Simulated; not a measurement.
Task: U+, configuration [Rn] 5f5 (not the ground configuration). Method: scalar-relativistic Kohn-Sham, LDA (Slater exchange, Perdew-Wang correlation), spin-unpolarised, spherical densities, point nucleus; computed with a radial shooting solver on a logarithmic mesh with Libxc functionals. Some entries of the table are withheld. Estimate them.

orbital  occ.  eigenvalue (eV)  <r> (bohr)  <r^2> (bohr^2)
1s          2        -116023.5     0.01364       0.0002615
2s          2        -21693.28     0.05730        0.003909
2p          6        -18016.94     0.05341        0.003498
3s          2        -5475.167      0.1479         0.02505
3p          6        -4455.327      0.1522         0.02688
3d         10        -3572.447         (1)         0.02237
4s          2        -1392.903      0.3203             (2)
4p          6        -1059.911      0.3452          0.1353
4d         10        -725.6599      0.3582          0.1476
4f         14        -371.0575      0.3547          0.1473
5s          2              (3)      0.6668          0.4969
5p          6        -205.3369      0.7520          0.6349
5d         10              (4)      0.8873          0.8951
6s          2         -48.5035       1.494             (5)
6p          6         -24.9161       1.881           3.995
5f          5          -3.9626       1.804           4.541

Result: 
(1) 3d <r> (bohr): 0.1384
(2) 4s <r^2> (bohr^2): 0.1157
(3) 5s eigenvalue (eV): -308.4448
(4) 5d eigenvalue (eV): -97.4670
(5) 6s <r^2> (bohr^2): 2.498

Time and hardware: the calculation behind this took 0.23 s of wall time on one thread (processor not recorded).
